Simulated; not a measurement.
Isolated molecules relaxed with PBE0-D4/def2-TZVP; ΔE leaves out vibrations. CBS: MP2 limit from def2 TZ/QZ plus the TZ coupled-cluster correction, frozen cores. Functionals use def2-TZVPP. Each species was taken in one conformer, which may not be the lowest.

Reaction (cleavage of the Si–B bond): `O=CSB[SiH3]` + `O[SiH](O)S` → `O[SiH](O)S[SiH3]` + `BSC=O`

| level | ΔE (kJ/mol) |
| --- | --- |
| ωB97X-V | -81.0 |
| ωB97M-V | -84.6 |

**Question.** What does CCSD(T)/CBS give? (Estimate.)

**Answer.** The program gave: -82.2 kJ/mol. The listed levels differ from it by 1.2, -2.4 kJ/mol.

Largest T1 diagnostic among the species: 0.018.

From PBE to PBE0 (25 % exact exchange), in def2-TZVPP and without D4, ΔE moves by −5.2 kJ/mol.

CCSD(T)/CBS has its own doubt, a few kJ/mol and more with outer-core shells, so smaller differences from it don't rank the levels.

Wall times of runs on species here: PBE0-D4/def2-TZVP vibrational analysis (3 runs), 78 s to 2.9 min each. They ran on 2 to 4 threads of Arm Neoverse V1 (where recorded). Some shared hosts; development build.
